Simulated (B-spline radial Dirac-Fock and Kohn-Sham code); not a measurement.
## Characteristic X-ray lines: Ds⁷³⁺

System: Ds⁷³⁺ in the configuration [Kr] 4d1 (predicted ground configuration).

Model: Dirac-Fock (average of configuration) total-energy differences with a finite nucleus, the Breit interaction including its frequency dependence, and self-energy and vacuum-polarisation corrections. Program: a radial B-spline solver. A line energy is the difference of two single-hole energies; the list is a selection of electric-dipole transitions between resolved j subshells. Correlation energy is missing from these numbers.

```
 line  energy (keV)  wavelength (Å)
 K-N3       180.736        0.068600
 K-N2       179.901        0.068918
 K-M3       174.935        0.070874
 K-M2       172.508        0.071871
 K-L3       155.638        0.079662
 K-L2       145.961        0.084943
L1-N3        35.837         0.34597
L1-N2        35.002         0.35422
L2-N1        33.706         0.36784
L1-M3        30.036         0.41278
L2-M4        29.681         0.41772
L1-M2        27.609         0.44907
L2-M1        26.066         0.47565
L3-N1        24.029         0.51597
L3-M5        20.431         0.60683
L3-M4        20.005         0.61978
L3-M1        16.390         0.75648
M1-N3        8.7085          1.4237
M1-N2        7.8741          1.5746
M2-N1        7.1587          1.7319
```

Values without a named source are computed, but for edge energies of neutral atoms, which are taken from tables.
